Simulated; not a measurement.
The gradient vanishes at this geometry of CrH4 (a slightly distorted tetrahedron).

```xyz
5

Cr    -0.0007     0.0008    -0.0010
H     -0.0056    -0.0055     1.5718
H      1.4919    -0.0215    -0.4966
H     -0.7258     1.2923    -0.5315
H     -0.7597    -1.2660    -0.5427
```
Charge 0, spin multiplicity 1.

Minimum or saddle, according to PBE0/def2-TZVP, unrestricted?

Minimum. Harmonic wavenumbers (cm⁻¹): 382, 433, 475, 480, 699, 1903 (the lowest ones). At this level the state lies 79.7 kJ/mol above the end found at multiplicity 3, which is itself spin-contaminated (<S²> = 2.25, against 2 for a pure triplet). With <S²> = 1.00, this M_S = 0 solution mixes singlet and triplet and is not a pure singlet.
